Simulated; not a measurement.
Two structures of CH$_{6}$O$_{2}$Si, singlet, reached by relaxing down either side of one saddle point (PBE0-D4/def2-TZVP). Energies are electronic, without zero-point energy. Computed with an electronic-structure code (basis: def2-TZVPP and def2-QZVPP); correlated methods freeze the cores. Extrapolation: Hartree–Fock as exp(−7.88 √X), correlation as X^−2.97. First:

Si1  (-0.027, 0.155, -0.436)
O2  (1.399, 0.984, -0.431)
O3  (0.135, -1.260, -1.253)
H4  (0.503, -1.225, -2.136)
H5  (-1.036, 1.031, -1.102)
C6  (-0.520, -0.308, 1.282)
H7  (1.403, 1.845, -0.847)
H8  (-0.699, 0.582, 1.888)
H9  (0.273, -0.891, 1.757)
H10  (-1.430, -0.912, 1.276)
(Å)

Second:

```
atom    x (Å)    y (Å)    z (Å)
 Si1  -0.4677  -0.1269  -0.5390
  O2   1.3658   0.5894  -0.7266
  O3  -0.2138  -1.2527  -1.5556
  H4   1.5122  -0.1186  -1.3957
  H5  -1.1870   1.1297  -0.9174
  C6  -0.5816  -0.3735   1.2941
  H7   1.4279   1.4417  -1.1765
  H8  -0.3932   0.5578   1.8346
  H9   0.1261  -1.1343   1.6289
 H10  -1.5887  -0.7126   1.5532
```

**Question.** Which bonds change from the first to the second?

**Answer.** CH₆O₂Si ([CH3][SiH]([OH])[OH]) → CH₄OSi ([CH3][SiH][O]) + H₂O (still joined by a long Si–O bond); bonds formed: O2–H4; bonds broken: O3–H4; bonds weakened to dative contacts: Si1–O2.

**Question.** Give the saddle point's structure and its height above each. (An estimate is asked for; the value comes from the calculation.)

**Answer.** By the calculation: 2.285 eV above the first and 0.075 eV above the second (CCSD(T) at an estimated basis limit (MP2 extrapolated from triple and quadruple zeta, plus CCSD(T) − MP2 in triple zeta)).
| atom | x (Å) | y (Å) | z (Å) |
| --- | --- | --- | --- |
| Si1 | -0.3990 | -0.0477 | -0.5063 |
| O2 | 1.3755 | 0.5799 | -0.7418 |
| O3 | -0.0372 | -1.1504 | -1.5469 |
| H4 | 1.2582 | -0.2374 | -1.4072 |
| H5 | -1.1979 | 1.1492 | -0.9009 |
| C6 | -0.5833 | -0.3699 | 1.3049 |
| H7 | 1.4838 | 1.4014 | -1.2361 |
| H8 | -0.4754 | 0.5504 | 1.8845 |
| H9 | 0.1544 | -1.0990 | 1.6450 |
| H10 | -1.5790 | -0.7764 | 1.5048 |

No T1 diagnostic of these runs exceeds 0.015.

Labels in which every atom is bracketed show which atoms are joined, not bond orders.

For scale, one of the runs: CCSD(T)/def2-TZVPP, 219 basis functions, launched by `dft run in.yaml --threads 4 --pin off --events-out ev --progress --plain --max-ram 9574MiB`. The run took 47 s on 4 CPU threads of an Intel Xeon (shared host), with 3.4 GiB of host memory at its peak.
